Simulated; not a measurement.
A nudged elastic band was laid between two geometries of H$_{4}$O$_{2}$SSiTe (9 atoms, charge 0, multiplicity 1).

All numbers below come from RKS BHLYP-D4/def2-SVP.

```yaml
movable_images: 7
climbing_image: yes
spring: 5.0 eV/Å²
optimiser: quadratic models (default)
start_path: IDPP
force_threshold: 0.05 eV/Å
iteration_limit: 50
end_points: relaxed
```

Initial state:

```xyz
9
Properties=species:S:1:pos:R:3
O -0.140 0.235 -1.464
Si 0.247 0.011 0.119
O 1.841 0.240 0.448
S -0.344 -2.001 0.497
Te -0.786 1.718 1.602
H -0.125 1.129 -1.800
H 2.446 -0.465 0.226
H -0.741 -2.196 -0.770
H -2.309 1.283 1.125
```

Final state:

```xyz
9
Properties=species:S:1:pos:R:3
O 0.289 0.449 -1.432
Si 0.256 -0.045 0.138
O 1.804 -0.473 0.461
S -1.139 -1.630 0.409
Te -0.356 1.719 1.792
H -0.480 0.863 -1.813
H 2.443 -0.299 -0.227
H -0.775 -2.287 -0.706
H -1.953 1.656 1.360
```

(1) Which bonds break or form, and what moves?

(2) What energy profile does the band end with?

(3) What is the geometry of the highest image?

(4) What are the harmonic wavenumbers there?

Results:

(1) No bond is made or broken. The dihedral H6–O1–Si2–S4 goes from 168 to 66°.

(2) The run converged. The highest image is number 5 of 0 to 8, 0.063 eV above the first end and 0.020 eV above the last; the last end lies 0.043 eV above the first. A vibrational analysis at the climbing image gives one clearly imaginary mode, 188i cm⁻¹: a first-order saddle point.

| image | path coordinate (Å) | energy (eV) | dihedral H6–O1–Si2–S4 (°) |
| --- | --- | --- | --- |
| 0 | 0.00 | 0.000 | 168 |
| 1 | 0.18 | 0.004 | 164 |
| 2 | 0.36 | 0.020 | 151 |
| 3 | 0.54 | 0.041 | 135 |
| 4 | 0.72 | 0.058 | 118 |
| 5 | 0.89 | 0.063 | 101 |
| 6 | 1.12 | 0.056 | 84 |
| 7 | 1.35 | 0.046 | 72 |
| 8 | 1.57 | 0.043 | 66 |

(3) 
```xyz
9
Properties=species:S:1:pos:R:3
O 0.211 0.298 -1.477
Si 0.276 -0.006 0.140
O 1.857 -0.145 0.549
S -0.887 -1.758 0.514
Te -0.530 1.835 1.604
H -0.371 0.976 -1.808
H 2.461 -0.499 -0.100
H -0.818 -2.188 -0.756
H -2.111 1.441 1.318
```

(4) 188i, 60, 131, 151, 176, 211, 237, 249, 327, 386, 539, 626, 749, 782, 820, 918, 980, 2203, 2769, 4023, 4050 cm⁻¹.

Time of the run: 10 min on 2 threads of Intel(R) Xeon(R) Processor @ 2.50GHz (Skylake/Cascade Lake) (shared host), peak memory 0.3 GiB.
